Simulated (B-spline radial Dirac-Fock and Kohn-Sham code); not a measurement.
Auger decay of the M2 hole in Es

System: the Es atom, configuration [Rn] 5f9 6d2 7s2 (an excited configuration).

Level of theory: one-electron (LDA, Dirac) transition rates at Dirac-Fock energies; a radial atomic solver. Kinetic energies are configuration averages from the vacuum level; the two-hole energies are estimated from single-hole states.

| transition | kinetic energy (eV) | width (meV) | share (%) |
| --- | --- | --- | --- |
| M2-M4N2 | 184.3 | 854 | 5.5 |
| M2-M3N5 | 264.6 | 329 | 2.1 |
| M2-M5N2 | 432.1 | 960 | 6.1 |
| M2-M4N3 | 543.5 | 451 | 2.9 |
| M2-M3N6 | 667.7 | 467 | 3.0 |
| M2-M3N7 | 686.3 | 360 | 2.3 |
| M2-M4N4 | 850.6 | 274 | 1.8 |
| M2-M4N5 | 913.2 | 523 | 3.3 |
| M2-M4N6 | 1320.1 | 2690 | 17.2 |
| M2-M4N7 | 1335.4 | 4260 | 27.3 |

Coster-Kronig rates are the weakest part of this model and often come out 1.5 to 2.5 times too large. The listed channels hold 71 % of the non-radiative rate. Summed by principal shells, of 15.6 eV in all: MMN 76.1 %, MMO 10.5 %, MNN 9.0 %, MNO 2.8 %, MMP 1.0 %, MNP 0.3 %.

Values without a named source are computed, but for edge energies of neutral atoms, which are taken from tables.
